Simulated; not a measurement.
Problem. Charge is removed step by step from the 6p down level of Bh, starting from [Hg] 5f14 6p(up 3, down 3) 6d5 7s2. Level of theory: scalar-relativistic Kohn-Sham, PBE, spin-polarised, spherical densities, finite nucleus; open shells are filled with parallel spins first (spin-orbit coupling, left out, can overturn this in heavy ions); Fermi nuclear charge, rms radius 5.97 fm (estimated from 0.836 A^(1/3) + 0.57 fm) (a radial shooting solver on a logarithmic mesh with Libxc functionals). At the starting occupation the eigenvalue is -42.247 eV. Estimate the energy to remove one whole electron from this level, the eigenvalue at the end, and how far E(n) bends from a straight line.

Solution. Delta-SCF 47.356 eV; final eigenvalue -52.951 eV; the deviation from the straight line is -1.340 eV at 0.5 electron removed, the largest on the grid computed. Slater's transition state (half an electron removed) gives 47.367 eV. Integrating minus the eigenvalue over the occupation (Janak's theorem) gives 47.444 eV. In this scalar-relativistic scheme the density is built from large components alone, so the theorem holds only approximately. The mean slope of the eigenvalue, de/dn, is 10.7 eV per electron.

Time and hardware: 9 timed runs behind this took 0.45 to 0.49 s of wall time each (median 0.46 s), on one thread (processor not recorded).
